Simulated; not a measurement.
Fm+, 99 electrons, occupied as [Rn] 5f12 7s1 (the NIST ground configuration). Method: Dirac Kohn-Sham, exchange-only PBE, spin-unpolarised, spherical densities, finite nucleus; open shells are shared between the two j in proportion to 2j + 1; Fermi nuclear charge, rms radius 5.89 fm (estimated from 0.836 A^(1/3) + 0.57 fm); computed with a radial shooting solver on a logarithmic mesh with Libxc functionals.

Normalised radial functions P(r) = r R(r) (large component), r in bohr:

```
   r/bohr * 6p1/2, o 5f5/2 (the largest magnitude, 1.03, reaches the edge; | marks zero, & curves that meet)
 0.002458                             o*
 0.003385                             o*
 0.004662                             o *
  0.00642                             o  *
 0.008842                             o  *
  0.01218                             o   *
  0.01677                             o    *
  0.02291                             o    *
  0.03155                             o   *
  0.04344                             *o
  0.05983                         *   | o
  0.08239                      *      |    o
   0.1135                         *   |       o
   0.1563                             |   *        o
   0.2152                             |         *   o
    0.294                             | *      o
   0.4048                  *     o    |
   0.5575         o        *          |
   0.7678  o                          |      *
    1.057     o                       |                       *
    1.456            o                |                       *
    2.005                    o        |             *
    2.761                         o   |    *
    3.772                           o |*
    5.195                             &
    7.154                             &
    9.853                             &
```

6p1/2: eigenvalue -42.020 eV, 4 radial nodes at r = 0.0451, 0.135, 0.311, 0.689 bohr, <r> = 1.40 bohr, 90 % of the charge inside 2.03 bohr. 5f5/2: eigenvalue -11.591 eV, 1 radial node at r = 0.367 bohr, <r> = 1.10 bohr, 90 % of the charge inside 1.78 bohr.

Time and hardware: the calculation behind this needed 0.19 s of wall time on one thread (processor not recorded).
